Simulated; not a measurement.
InH3 adduct: PBE-D4/def2-TZVP single points on relaxed structures, gas phase. Core potentials for In, no spin–orbit coupling. Binding counts from free atoms in the multiplicity of their measured ground term, without zero-point energy. The structures are stationary points that may keep the symmetry of their start.

```
               species  atoms    state             geometry  HOMO (eV)  LUMO (eV)  gap (eV)  binding per atom (eV)  point group (within 0.1 Å)
     In(CO)H3 (CH3InO)      6  singlet     PBE-D4/def2-TZVP      -6.80      -3.11      3.68                   3.21                           –
     In(H2S)H3 (InH5S)      7  singlet  r2SCAN-D4/def2-TZVP      -6.45      -1.45      4.99                   2.23                          Cs
     In(H2O)H3 (InOH5)      7  singlet     PBE-D4/def2-TZVP      -6.41      -1.76      4.65                   2.55                          Cs
   In(PF3)H3 (InPH3F3)      8  singlet   r2SCAN-D4/def2-SVP      -6.99      -2.10      4.90                   2.98                           –
     In(NH3)H3 (InNH6)      8  singlet     PBE-D4/def2-TZVP      -6.12      -1.31      4.82                   2.64                           –
  In(CNMe)H3 (C2H6InN)     10  singlet   r2SCAN-D4/def2-SVP      -5.99      -1.79      4.21                   3.45                         C3v
  In(NCMe)H3 (C2H6InN)     10  singlet      PBE-D4/def2-SVP      -5.97      -1.56      4.41                   3.54                           –
  In(OMe2)H3 (C2H9InO)     13  singlet   r2SCAN-D4/def2-SVP      -6.22      -1.14      5.08                   3.31                          Cs
In(NHMe2)H3 (C2H10InN)     14  singlet      PBE-D4/def2-SVP      -6.12      -0.95      5.17                   3.33                           –
 In(OCMe2)H3 (C3H9InO)     14  singlet   r2SCAN-D4/def2-SVP      -6.13      -2.72      3.41                   3.67                           –
```

Task: Estimate the rows for In(PH3)H3 (InPH6) (singlet, B3LYP-D4/def2-TZVP geometry); In(NH2Me)H3 (CH8InN) (singlet, PBE0-D4/def2-SVP geometry); In(phosphinine)H3 (C5H8InP) (singlet, PBE0-D4/def2-SVP geometry); In(AsMe3)H3 (C3H12AsIn) (singlet, PBE-D4/def2-SVP geometry).

Result: 
| species | atoms | state | geometry | HOMO (eV) | LUMO (eV) | gap (eV) | binding per atom (eV) | point group (within 0.1 Å) |
| --- | --- | --- | --- | --- | --- | --- | --- | --- |
| In(PH3)H3 (InPH6) | 8 | singlet | B3LYP-D4/def2-TZVP | -6.43 | -1.24 | 5.20 | 2.27 | – |
| In(NH2Me)H3 (CH8InN) | 11 | singlet | PBE0-D4/def2-SVP | -6.10 | -1.09 | 5.01 | 3.07 | Cs |
| In(phosphinine)H3 (C5H8InP) | 15 | singlet | PBE0-D4/def2-SVP | -6.21 | -2.96 | 3.25 | 4.11 | Cs |
| In(AsMe3)H3 (C3H12AsIn) | 17 | singlet | PBE-D4/def2-SVP | -6.12 | -0.63 | 5.49 | 3.35 | C3 |

The gap (eV) runs from 3.25 (In(phosphinine)H3) to 5.49 (In(AsMe3)H3).

Timing: 49 of the runs behind this (inputs of 6 to 17 atoms) needed 0.65 to 70 s of wall time each (median 4 s), on 2 to 4 threads of various AMD EPYC, Arm Neoverse and Intel Xeon processors. For example: PBE-D4/def2-TZVP single point (21 runs, 6 to 17 atoms), 0.65 to 17 s each on 2 to 4 threads; PBE0-D4/def2-TZVP single point (14 runs, 6 to 17 atoms), 0.8 to 11 s each on 2 to 4 threads; B3LYP-D4/def2-TZVP relaxation (8 atoms), 3.7 s on 4 threads; r2SCAN-D4/def2-TZVP relaxation (7 atoms), 5.5 s on 4 threads; r2SCAN-D4/def2-SVP relaxation (4 runs, 8 to 14 atoms), 9.5 to 70 s each on 2 to 4 threads; PBE0-D4/def2-SVP relaxation (2 runs, 11 to 15 atoms), 38 to 48 s each on 4 threads. Launch command of the longest: `dft run in.yaml --threads 4 --pin off --events-out ev --progress --plain --max-ram 3916MiB`. This isn't a like-for-like benchmark. The hosts were shared, so the times are rough. The program was a development build.
